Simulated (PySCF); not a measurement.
Positional isomers: benzothiophene methyl+silyl. Isolated molecules, 0 K electronic values unless said otherwise. Strings in code marks are SMILES.

These are PySCF with B3LYP-D3(BJ)/def2-TZVP // B3LYP-D3(BJ)/def2-SVP values and carry that method's errors. All candidates: neutral, multiplicity 1. B3LYP has the VWN-RPA correlation part, as in Gaussian. Delta-SCF ions had no search for a lower state. 

```
Quantity                                   Value
--------------------------------------  --------
HOMO                                    -6.14 eV
dipole moment                             0.54 D
vertical ionisation energy (Delta-SCF)   7.88 eV
```

Problem. Name which member has these values.
(A) `Cc1cc2sccc2cc1[SiH3]`
(B) `Cc1c([SiH3])ccc2ccsc12`
(C) `Cc1cc([SiH3])cc2ccsc12`
(D) `Cc1c([SiH3])ccc2sccc12`

Solution. A, `Cc1cc2sccc2cc1[SiH3]`. The others give `Cc1c([SiH3])ccc2sccc12`: -6.10 eV, 1.15 D, 7.82 eV; `Cc1cc([SiH3])cc2ccsc12`: -6.19 eV, 1.03 D, 7.90 eV; `Cc1c([SiH3])ccc2ccsc12`: -6.11 eV, 1.10 D, 7.83 eV
